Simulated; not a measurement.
Values are calculated unless marked as measured or tabulated.
Kinetic energies: the exact non-interacting value of the Kohn-Sham orbitals and orbital-free approximations, as 100 (|E| - |E exact|)/|E exact|, negative where the magnitude is too small. Species: Cs [Xe] 6s1; Mo [Kr] 4d5 5s1; Br2+ [Ar] 3d10 4s2 4p3. Code: a radial shooting solver on a logarithmic mesh with Libxc functionals. Model: non-relativistic Kohn-Sham, exchange-only LDA, spin-polarised, spherical densities, point nucleus. Every spin shell is full or empty, so the densities are truly spherical. Functionals are evaluated on that one density, not self-consistently.

functional            Cs       Mo     Br2+
exact (hartree)  7545.28  3969.33  2566.33
Thomas-Fermi       -5.17    -5.58    -5.95
von Weizsacker    -59.75   -56.00   -53.20
TF + vW           +35.08   +38.42   +40.84
TF + vW/9          -0.70    -0.69    -0.75
TF + vW/5          +2.88    +3.22    +3.41
LC94               +0.04    +0.07    +0.01
APBEK              +0.09    +0.13    +0.08
revAPBEK           +0.26    +0.33    +0.30
Thakkar            -0.63    -0.51    -0.50
Pearson            -0.92    -0.98    -1.11
LKT               +18.45   +20.51   +22.01
PG1               +14.46   +16.16   +17.39
DePristo-Kress     -0.13    -0.07    -0.10
Ernzerhof          -0.44    -0.38    -0.41

Timing: 3 timed runs behind this needed 0.25 to 0.34 s of wall time each, on one thread (processor not recorded).
